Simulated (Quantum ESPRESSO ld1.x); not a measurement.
The run below uses ld1.x (Quantum ESPRESSO 7.5).

```
 &input
    atom='U',
    iswitch=1,
    rel=1,
    lsd=1,
    dft='PZ',
    config='[Kr] 4d10 4f11',
    verbosity='high',
    prefix='ld1',
    max_out_wfc=37,
    file_charge='ld1.rho',
 /
```

Output (excerpt):

```
     Program LD1 v.7.5 starts

     --------------------------- All-electron run ----------------------------

     scalar relativistic calculation

     atomic number is 92.00
     dft =PZ   lsd =1 sic =0 latt =0  beta=0.20 tr2=1.0E-14
     Exchange-correlation= PZ
                           (   1   1   0   0   0   0   0)
     mesh =2141 r(mesh) =  99.30654 a.u. xmin = -8.00 dx = 0.00800
     1 Ry =  13.60569312 eV, c = 137.03599908

     n l     nl                  e(Ry)          e(Ha)          e(eV)
     1 0     1S 1( 1.00)   -8615.641989390   -4307.820994695-117221.7809652
     2 0     2S 1( 1.00)   -1681.458399508    -840.729199754 -22877.4069828
     2 1     2P 1( 3.00)   -1411.324493609    -705.662246804 -19202.0479570
     3 0     3S 1( 1.00)    -487.730865479    -243.865432740  -6635.9164823
     3 1     3P 1( 3.00)    -412.679606643    -206.339803322  -5614.7920861
     4 0     4S 1( 1.00)    -183.286015011     -91.643007505  -2493.7332740
     4 1     4P 1( 3.00)    -158.057944306     -79.028972153  -2150.4878859
     3 2     3D 1( 5.00)    -348.025312258    -174.012656129  -4735.1255976
     4 2     4D 1( 5.00)    -133.133016564     -66.566508282  -1811.3669679
     4 3     4F 1( 7.00)    -107.416674016     -53.708337008  -1461.4783030
     1 0     1S 2( 1.00)   -8615.642754444   -4307.821377222-117221.7913743
     2 0     2S 2( 1.00)   -1681.440129495    -840.720064747 -22877.1584066
     2 1     2P 2( 3.00)   -1411.308299330    -705.654149665 -19201.8276226
     3 0     3S 2( 1.00)    -487.439551635    -243.719775817  -6631.9529556
     3 1     3P 2( 3.00)    -412.374123220    -206.187061610  -5610.6357724
     4 0     4S 2( 1.00)    -182.874040859     -91.437020429  -2488.1280801
     4 1     4P 2( 3.00)    -157.673266313     -78.836633157  -2145.2540752
     3 2     3D 2( 5.00)    -347.782284868    -173.891142434  -4731.8190415
     4 2     4D 2( 5.00)    -132.755243459     -66.377621730  -1806.2271030
     4 3     4F 2( 4.00)    -106.989104624     -53.494552312  -1455.6609250

     final scf error:  7.6E-15 reached in  27 iterations

     Etot =  -54674.222989 Ry,  -27337.111495 Ha, -743880.699727 eV
     Total magnetization:    3.00 Bohr mag.

     Ekin =   64560.346645 Ry,   32280.173323 Ha,  878388.264368 eV
     Encl = -133542.998029 Ry,  -66771.499015 Ha,-1816945.049912 eV
     Eh   =   15130.523469 Ry,    7565.261735 Ha,  205861.259116 eV
     Exc  =    -822.095074 Ry,    -411.047537 Ha,  -11185.173299 eV
```

Run on one thread of a shared host, so times are rough (Intel(R) Xeon(R) Processor @ 2.60GHz): 0.71 s of CPU time, 0.74 s wall, 27 iterations on 2141 mesh points.
